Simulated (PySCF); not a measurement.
Property card for `COCc1cncn1[SiH3]`

Compound: C5H10N2OSi.
Bonds: C1–O2, O2–C3, C3–C4, C4–C5 (aromatic), C5–N6 (aromatic), N6–C7 (aromatic), C7–N8 (aromatic), N8–Si9, C4–N8 (aromatic). Hydrogens: H10, H11, H12 on C1; H13, H14 on C3; H15 on C5; H16 on C7; H17, H18, H19 on Si9.

Some functional groups and rings: pyridine-type ring nitrogen, pyrrole-type ring nitrogen, ether and Si–H bond.

From PBE0-D3(BJ)/def2-SVP geometry optimisation, gas phase (PySCF):

```yaml
Point_group: C1
Rotational_constants_A_B_C: 1.896, 1.310, 0.899 GHz
```

**PBE0/def2-SVPD ground state, ΔSCF and vertical TDDFT (core frozen in the response) (PySCF)**

```yaml
Dipole_moment: 2.83 D
HOMO_energy: -6.68 eV
LUMO_energy: 0.03 eV
HOMO–LUMO_gap: 6.71 eV
Lowest_singlet_excitation: 5.80 eV (214 nm, f = 0.023)
Strongest_line_among_the_10_lowest_singlet_transitions: S2 at 6.06 eV (204 nm, f = 0.110)
Lowest_triplet_excitation_Tamm–Dancoff: 4.21 eV
Static_isotropic_polarisability: 101.3 au
Vertical_ionisation_energy: 8.54 eV
Electronic_spatial_extent_⟨r²⟩_about_the_centre_of_nuclear_charge: 1373 bohr²
```

**CAM-B3LYP/pcSseg-1 ground state and GIAO shieldings, non-relativistic (PySCF)**

```yaml
13C_chemical_shifts_computed_TMS_as_zero_by_class: 149.8 (C7), 139.7 (C5), 139.4 (C4), 67.1 (C3), 56.5 (C1) ppm
1H_chemical_shifts_computed_TMS_as_zero_by_class: 7.32 (H16), 7.08 (H15), 4.76 (H17/H18/H19), 4.51 (H13/H14), 3.13 (H10/H11/H12) ppm
Isotropic_shieldings_of_nuclei_other_than_C_and_H_by_class: -54 (N6), 81 (N8), 309 (O2), 397 (Si9) ppm
```

Monoisotopic mass (most abundant isotopes): 142.0562 u.

The 10 singlets span 5.80 to 7.14 eV, and their oscillator strengths add up to 0.23. The dipole matches unit charges of opposite sign 0.59 Å apart (1 e·Å = 4.8032 D). The polarisability is 15.01 Å³ as a volume (1 au = 0.148185 Å³), or 1.33 au for each of the 76 electrons.

 NMR classes are plain means over equivalent atoms (diastereotopic ones count apart unless rotation or inversion swaps them), as if these changed places fast; in this geometry the members of some classes differ.

For the TDDFT job (PBE0/def2-SVPD), hardware: an Arm Neoverse N1 with one thread (shared host). Cost: 8.8 min (with the writing of density and orbital grids), 1.1 GiB resident at most.

The values belong to the conformer `[CH3:1][O:2][CH2:3][c:4]1[cH:5][n:6][cH:7][n:8]1[SiH3:9]`: C1–O2–C3–C4 73°, O2–C3–C4–C5 -138°.
